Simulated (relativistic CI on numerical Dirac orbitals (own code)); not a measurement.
Radial Dirac CI calculation of Rg⁷⁸⁺.

Command:

```sh
python run_levels.py task.json out
```

Input:

```
atom Rg  Z=111  charge=78  electrons=33
nucleus A=282  rms_radius_fm=6.0522
hamiltonian dirac-coulomb  breit=on  qed=on  c_scale=1
orbitals kli  potential=per-configuration
slater_scale 1
correlation none
mixing on
grid step=0.0125 r_max=2
scf mixing=0.4 start=green max_iterations=30 tolerance=2e-08 node_fill=0.2
configurations
  [Ar] 3d10 4s2 4p3
end
```

Output:

```
SCF 1: [Ar] 3d10 4s2 4p3
 iter      energy (Ha)   residual   last orbital (Ha)
    1    -39826.353175   9.34e+00   -321.41019
    2    -40025.196501   5.41e+00   -283.45510
    3    -40121.471709   2.18e-01   -237.43423
    4    -40121.812632   1.08e-01   -237.45324
    5    -40121.836017   9.20e-04   -236.75726
    6    -40121.836014   3.91e-05   -236.76076
    7    -40121.836020   9.23e-06   -236.76042
    8    -40121.836022   1.70e-07   -236.76048
    9    -40121.836022   1.03e-07   -236.76048
   10    -40121.836022   2.05e-10   -236.76048
orbital energies (Ha): 3s -566.6140  3p1/2 -550.2766  3p3/2 -455.3987  3d3/2 -430.8994  3d5/2 -414.1509  4s -277.7772  4p1/2 -270.3025  4p3/2 -236.7605
configuration averages (Ha): Dirac-Coulomb, Breit, QED
  4p3                         -40121.836022   71.568286   54.813390
levels: no., configuration, term, J, E (cm-1), weight
   1 4p3                    2P*  3/2              0.0  0.49
   2 4p3                    4S*  3/2        7174314.9  0.56
   3 4p3                    2D*  5/2        7248440.5  1.00
   4 4p3                    2P*  1/2        7355606.0  1.00
   5 4p3                    2P*  3/2       14554926.8  0.51
lowest total energy -40028.514911 Ha
end: converged
```

Against the reference input this run has: iteration limit 30, node fill of the KLI weights 0.2. The reference run ends at -40028.450136 Ha with Breit and QED terms.

Run time about 0.043 s of CPU on one thread of Neoverse-V2 (shared host).
